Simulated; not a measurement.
Fr I, 87 electrons, occupied as [Rn] 7s1. Calculated with a radial shooting solver on a logarithmic mesh with Libxc functionals: scalar-relativistic Kohn-Sham, LDA (Slater exchange, Perdew-Wang correlation), spin-polarised, spherical densities, finite nucleus; open shells are filled with parallel spins first (spin-orbit coupling, left out, can overturn this in heavy ions); Fermi nuclear charge, rms radius 5.6951 fm.

Unscreened Slater integrals over Kohn-Sham orbitals (eV). They are taken over the spin-up orbitals. Empty in this configuration: 7p.

integral      value
F0(7s,7s)    4.6046
F0(7s,6p)    5.7290
G1(7s,6p)   0.55812
F0(7s,6s)    5.8560
G0(7s,6s)   0.19807
F0(7s,5d)    6.0322
G2(7s,5d)   0.17114
F0(7s,7p)    3.6090
G1(7s,7p)    1.8777
F0(6p,6p)    10.835
F2(6p,6p)    5.8421
F0(6p,6s)    12.037
G1(6p,6s)    7.3494
F0(6p,5d)    13.410
F2(6p,5d)    4.2335
G1(6p,5d)    1.3714
G3(6p,5d)    1.2457
F0(6p,7p)    4.0044
F2(6p,7p)   0.72450
G0(6p,7p)   0.12946
G2(6p,7p)   0.17013
F0(6s,6s)    13.918
F0(6s,5d)    16.474
G2(6s,5d)    3.0525
F0(6s,7p)    4.0606
G1(6s,7p)   0.22912
F0(5d,5d)    23.676
F2(5d,5d)    12.508
F4(5d,5d)    8.4558
F0(5d,7p)    4.1341
F2(5d,7p)   0.30148
G1(5d,7p)  0.066556
G3(5d,7p)  0.063867
F0(7p,7p)    3.1207
F2(7p,7p)    1.6833

Timing: the calculation behind this took 0.29 s of wall time on one thread (processor not recorded).
